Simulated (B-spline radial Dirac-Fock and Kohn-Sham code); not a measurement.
**Scattering functions of Cm³²⁺**

System: the Cm³²⁺ ion in the configuration 1s2 2s2 2p6 3s2 3p6 3d10 4s2 4p6 4d10 4f14 5s2 5p2.

The computed values come from a radial B-spline solver: configuration-average Dirac-Fock orbitals. f₀ is the Fourier transform of the spherical electron density, S the Waller-Hartree incoherent function, and s = sin θ/λ.

```csv
s (Å⁻¹),f₀,S
0,64.000,0.000
0.05,63.895,0.091
0.06,63.848,0.131
0.08,63.731,0.232
0.1,63.580,0.360
0.13,63.293,0.604
0.16,62.935,0.905
0.21,62.185,1.525
0.26,61.256,2.274
0.33,59.684,3.497
0.42,57.270,5.276
0.52,54.199,7.393
0.66,49.504,10.392
0.84,43.341,14.087
1.06,36.370,18.248
1.33,29.302,22.810
1.68,22.692,27.902
2.12,17.619,33.385
2.68,14.196,39.340
3.39,11.479,45.000
4.27,8.645,49.544
5.4,6.204,53.331
6.81,4.840,56.428
```

f₀ starts at the number of electrons, 64, and has fallen to half at s ≈ 1.23 Å⁻¹. The sum of ⟨r²⟩ over the electrons is 5.731 bohr².
